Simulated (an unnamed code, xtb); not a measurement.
Species: sum formula HfOF, net charge 0, doublet state. The spin state was set by rule; other spins were not relaxed. SMILES: [O]=[Hf][F]

Atoms: Hf1, O2, F3. Bonds: Hf1-O2, Hf1-F3.

Optimised bond lengths (Å) and angles (degrees) at several levels: GFN1-xTB with xtb; PBE/def2-TZVP with the unnamed code; B3LYP-D3(BJ)/def2-TZVP with the unnamed code.

| coordinate | GFN1-xTB | PBE/def2-TZVP | B3LYP-D3(BJ)/def2-TZVP |
|---|---|---|---|
| Hf1-O2 | 1.777 | 1.760 | 1.754 |
| Hf1-F3 | 1.835 | 1.917 | 1.920 |
| O2-Hf1-F3 | 142.6 | 107.6 | 109.6 |
